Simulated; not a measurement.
Results of a calculation; reference values are marked as such.
Kinetic energies: the exact non-interacting value of the Kohn-Sham orbitals and orbital-free approximations, as 100 (|E| - |E exact|)/|E exact|, negative where the magnitude is too small. Species: Nb8+ [Ar] 3d10 4s2 4p3; Lr3+ [Rn] 5f14; C4+ [He]; Mn [Ar] 3d5 4s2; No [Rn] 5f14 7s2. Code: a radial shooting solver on a logarithmic mesh with Libxc functionals. Model: non-relativistic Kohn-Sham, LDA (Slater exchange, Perdew-Wang correlation), spin-polarised, spherical densities, point nucleus. Every spin shell is full or empty, so the densities are truly spherical. Functionals are evaluated on that one density, not self-consistently.

functional	Nb8+	Lr3+	C4+	Mn	No
exact (hartree)	3730.64	33541.9	31.9187	1147.21	32775.1
Thomas-Fermi	-5.65	-4.24	-8.97	-6.64	-4.26
TF + vW	+39.02	+28.24	+91.03	+45.99	+28.33
TF + vW/9	-0.69	-0.63	+2.14	-0.79	-0.64
TF + vW/5	+3.28	+2.25	+11.03	+3.89	+2.26
LC94	+0.07	+0.04	+1.69	-0.04	+0.04
APBEK	+0.13	+0.05	+1.55	+0.07	+0.05
revAPBEK	+0.34	+0.17	+2.44	+0.34	+0.17
Perdew 92	-0.68	-0.63	+2.16	-0.78	-0.63
Thakkar	-0.50	-0.84	+1.91	-0.41	-0.84
Pearson	-1.00	-0.76	-2.85	-1.35	-0.76
LKT	+20.90	+14.47	+61.75	+25.35	+14.52
PG1	+16.50	+11.25	+54.34	+20.20	+11.29
DePristo-Kress	-0.07	-0.20	+2.24	-0.11	-0.20
Ernzerhof	-0.36	-0.45	+5.90	-0.35	-0.45

Cost: 5 timed runs behind this took 0.07 to 0.38 s of wall time each (median 0.19 s), on one thread (processor not recorded).
